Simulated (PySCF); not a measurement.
Compound: WS(OMe)4, C₄H₁₂O₄SW (singlet state).
Cartesian coordinates in Å at the PBE0-D3(BJ)/def2-SVP level; atoms count from 1:
```
atom  x, y, z in Å
W1    -0.1173   -0.1123    0.8603
S2    -0.3665   -0.3379    2.9709
O3     1.7457   -0.2547    0.6362
C4     2.6989    0.2530   -0.2370
H5     2.6448   -0.2366   -1.2262
H6     3.7046    0.0808    0.1796
H7     2.5419    1.3385   -0.3679
O8     0.1700    1.7227    0.4219
C9    -0.6515    2.8488    0.4230
H10   -1.7048    2.5731    0.2357
H11   -0.3193    3.5529   -0.3575
H12   -0.5993    3.3571    1.4015
O13   -1.8832    0.1271    0.2557
C14   -2.5694   -0.0948   -0.9313
H15   -2.2372    0.5940   -1.7294
H16   -3.6476    0.0600   -0.7653
H17   -2.4018   -1.1334   -1.2685
O18   -0.2446   -1.8072   -0.0033
C19    0.5975   -2.9130   -0.0961
H20    1.6552   -2.6188    0.0256
H21    0.4691   -3.3995   -1.0772
H22    0.3505   -3.6449    0.6925
```

Theory: PySCF, TDDFT PBE0/def2-SVPD, vertical, gas phase, core orbitals frozen in the response, def2 core potentials past Kr. Spin–orbit coupling is left out.

Transition dipole moments from the ground state, in atomic units and in the frame of the coordinates above (overall signs are arbitrary), for the states with f of 0.002 or more among the lowest 10:

```json
{"state": "S4", "E (eV)": "4.247", "μx": "0.025", "μy": "0.025", "μz": "-0.190"}
{"state": "S6", "E (eV)": "4.509", "μx": "-0.028", "μy": "-0.008", "μz": "0.177"}
{"state": "S7", "E (eV)": "4.676", "μx": "-0.218", "μy": "-0.182", "μz": "-0.041"}
{"state": "S8", "E (eV)": "4.977", "μx": "-0.250", "μy": "0.108", "μz": "-0.007"}
{"state": "S10", "E (eV)": "5.076", "μx": "0.029", "μy": "0.033", "μz": "-0.257"}
```

Question: Work out the oscillator strengths.

Answer: f = (2/3) ΔE |μ|² with ΔE in hartree (27.2114 eV).

```json
{"state": "S4", "|μ|² (au)": "0.037", "|μ| (D)": "0.49", "f": "0.004"}
{"state": "S6", "|μ|² (au)": "0.032", "|μ| (D)": "0.46", "f": "0.004"}
{"state": "S7", "|μ|² (au)": "0.082", "|μ| (D)": "0.73", "f": "0.009"}
{"state": "S8", "|μ|² (au)": "0.074", "|μ| (D)": "0.69", "f": "0.009"}
{"state": "S10", "|μ|² (au)": "0.068", "|μ| (D)": "0.66", "f": "0.008"}
```

Cost: the TDDFT PBE0/def2-SVPD run behind this (22 atoms in its input) took 3 min of wall time on one thread of Arm Neoverse V1, with a peak memory of 1.6 GiB. The host was shared with other jobs, which can slow a run.
